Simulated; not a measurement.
A nudged elastic band was laid between two geometries of BClH6OSi (10 atoms, charge 0, multiplicity 1).

All numbers below come from RKS CAM-B3LYP-D4/def2-SVP.

* movable images: 7
* climbing image: yes
* spring: 5.0 eV/Å²
* optimiser: quadratic models (default)
* start path: through a guess of the saddle point
* force threshold: 0.03 eV/Å
* iteration limit: 60
* end points: relaxed

Initial state:

```xyz
10
Properties=species:S:1:pos:R:3
B -0.092 -0.148 0.210
Cl -0.537 0.207 1.965
H 0.846 0.499 -0.188
H -1.060 -0.224 -0.523
O 0.416 -1.694 0.266
Si -0.763 -2.879 -0.190
H -0.154 -4.170 0.215
H -2.023 -2.620 0.537
H -0.898 -2.769 -1.655
H 0.926 -1.826 1.082
```

Final state:

```xyz
10
Properties=species:S:1:pos:R:3
B 0.081 -0.193 -0.760
Cl 0.254 -1.485 3.217
H 0.595 0.805 -0.316
H -0.187 -0.314 -1.935
O -0.192 -1.198 0.099
Si -0.885 -2.734 -0.105
H 0.133 -3.736 0.286
H -2.073 -2.803 0.776
H -1.267 -2.893 -1.531
H 0.201 -1.072 1.987
```

Q: What changes between the two ends?

A: Bonds broken: B1–Cl2, O5–H10. Bonds formed: Cl2–H10. BClH6OSi becomes BH5OSi + ClH.

Q: Give the energies along the band, and the barrier.

A: The forces met the threshold. The highest image is number 3 of 0 to 8, 0.74 eV above the first end and 0.84 eV above the last; the last end lies 0.10 eV below the first. A vibrational analysis at the climbing image gives one clearly imaginary mode, 1085i cm⁻¹: a first-order saddle point. The orbitals stay closed-shell, which can raise the energy where a bond breaks towards radicals; this wasn't checked here.

| image | path coordinate (Å) | energy (eV) | B1–Cl2 (Å) | O5–H10 (Å) | Cl2–H10 (Å) |
| --- | --- | --- | --- | --- | --- |
| 0 | 0.00 | 0.00 | 1.85 | 0.97 | 2.66 |
| 1 | 0.62 | 0.01 | 1.85 | 0.97 | 2.49 |
| 2 | 1.24 | 0.07 | 1.88 | 0.98 | 2.14 |
| 3 | 1.85 | 0.74 | 2.18 | 1.30 | 1.49 |
| 4 | 2.73 | 0.07 | 2.94 | 2.03 | 1.29 |
| 5 | 3.61 | -0.03 | 3.39 | 2.17 | 1.29 |
| 6 | 4.48 | -0.06 | 3.78 | 1.96 | 1.30 |
| 7 | 5.36 | -0.09 | 4.05 | 1.91 | 1.30 |
| 8 | 6.23 | -0.10 | 4.19 | 1.93 | 1.30 |

Q: What is the geometry of the highest image?

A: 
```xyz
10
Properties=species:S:1:pos:R:3
B -0.081 -0.222 0.021
Cl 0.198 0.060 2.168
H 0.823 0.404 -0.461
H -1.234 0.046 -0.205
O 0.203 -1.661 0.256
Si -0.721 -2.978 -0.278
H -0.066 -4.188 0.270
H -2.111 -2.853 0.230
H -0.705 -2.982 -1.760
H 0.354 -1.250 1.476
```

Q: What are the harmonic wavenumbers there?

A: 1085i, 57, 94, 177, 380, 421, 653, 715, 724, 804, 824, 957, 959, 967, 996, 1051, 1123, 1250, 1575, 2275, 2289, 2298, 2593, 2711 cm⁻¹.

The run took 6 min on 4 threads of Arm Neoverse V1, with other jobs on the host, peak memory 0.24 GiB.
